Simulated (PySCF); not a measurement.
Two species compared at the same levels of theory.

First species: C3H9FSSi.
SMILES: `CC[Si@@H](F)SC`

Second species: C₃H₉FSSi.
InChI=1S/C3H9FSSi/c4-3-5-1-2-6/h1-3H2,6H3

Levels: wB97X-D/def2-SVPD for dipole moment, HOMO energy, LUMO energy, HOMO–LUMO gap, static isotropic polarisability and electronic spatial extent ⟨r²⟩ about the centre of nuclear charge; TDDFT wB97X-D/def2-SVPD for lowest singlet excitation; TDA wB97X-D/def2-SVPD for lowest triplet excitation (Tamm–Dancoff); GFN2-xTB for rotational constant A and rotational constant C. Geometries: GFN2-xTB. All species are isolated and taken at one optimised geometry, non-relativistic unless stated; the electronic structure was computed with PySCF and density fitting.

The conformers computed, where there is a choice (atom-mapped SMILES and torsion angles):
- `[CH3:1][CH2:2][Si@@H:3]([F:4])[S:5][CH3:6]`: C1–C2–Si3–F4 63°, C2–Si3–S5–C6 -166°
- `[F:1][CH2:2][S:3][CH2:4][CH2:5][SiH3:6]`: F1–C2–S3–C4 -79°, C2–S3–C4–C5 68°, S3–C4–C5–Si6 51°

```csv
property,column X,column Y
dipole moment,2.13 D,0.94 D
HOMO energy,-8.91 eV,-8.86 eV
LUMO energy,2.05 eV,1.78 eV
HOMO–LUMO gap,10.96 eV,10.64 eV
lowest singlet excitation,6.00 eV,5.79 eV
lowest triplet excitation (Tamm–Dancoff),5.59 eV,5.43 eV
static isotropic polarisability,84.8 au,83.0 au
electronic spatial extent ⟨r²⟩ about the centre of nuclear charge,1023 bohr²,1146 bohr²
rotational constant A,2.994 GHz,4.650 GHz
rotational constant C,1.269 GHz,1.054 GHz
```

Which column belongs to which species?

Column X is the second species and column Y the first. The first has 15 atoms and 66 electrons, the second 15 and 66.

How does each property change from the first species to the second?

dipole moment +1.19 D; HOMO energy -0.05 eV; LUMO energy +0.27 eV; HOMO–LUMO gap +0.32 eV; lowest singlet excitation +0.21 eV; lowest triplet excitation (Tamm–Dancoff) +0.16 eV; static isotropic polarisability +1.8 au; electronic spatial extent ⟨r²⟩ about the centre of nuclear charge -123 bohr²; rotational constant A -1.656 GHz; rotational constant C +0.215 GHz.

On the first: S1 lies 4.85 eV below the HOMO–LUMO gap; its leading configuration is HOMO→LUMO, weight 0.86. The polarisability is 12.30 Å³ as a volume (1 au = 0.148185 Å³), or 1.26 au for each of the 66 electrons.

On the second: The polarisability is 12.57 Å³ as a volume (1 au = 0.148185 Å³), or 1.28 au for each of the 66 electrons. The 8 singlets span 6.00 to 8.25 eV, and their oscillator strengths add up to 0.24.

Of two timed runs behind this (TDDFT wB97X-D/def2-SVPD; inputs of 15 atoms), the shorter needed 65 s of wall time and the longer 78 s, on one thread of Arm Neoverse N1. The hosts were shared, so the times are rough.
